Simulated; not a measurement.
Coupled-cluster diagnostics for Cu(PH3)(NCS) (CH3CuNPS).

Geometry of the singlet (PBE-D4/def2-SVP):

```csv
atom,x (Å),y (Å),z (Å)
Cu1,0.115,-0.044,0.103
P2,-1.406,0.574,-1.282
H3,-1.458,1.939,-1.710
H4,-2.785,0.428,-0.925
H5,-1.473,-0.039,-2.574
N6,1.391,-0.564,1.265
C7,2.242,-0.914,2.043
S8,3.375,-1.379,3.079
```

Correlated methods freeze 21 core orbitals.

(1) Estimate the CCSD(T) correlation energy, the shares of MP2 and (T), T1 and the reference's ⟨S²⟩ for: charge 0, singlet, own geometry in def2-TZVP; and the rough time on 4 threads of Arm Neoverse V2 on a shared host.

Results:

(1) 
```
                          state      basis  correlation (eV)  MP2 share (%)  (T) share (%)     T1  ⟨S²⟩ (pure)  wall time
charge 0, singlet, own geometry  def2-TZVP           -31.276           98.5            4.9  0.025  0.00 (0.00)       62 s
```
Customary marks for T1 are 0.02 (closed shells), 0.045 (open shells) and about 0.05 (3d metals). T1 exceeds 0.02 in 1 of 1 rows and 0.045 in 0; the higher it lies, the less the single-reference result can be trusted.
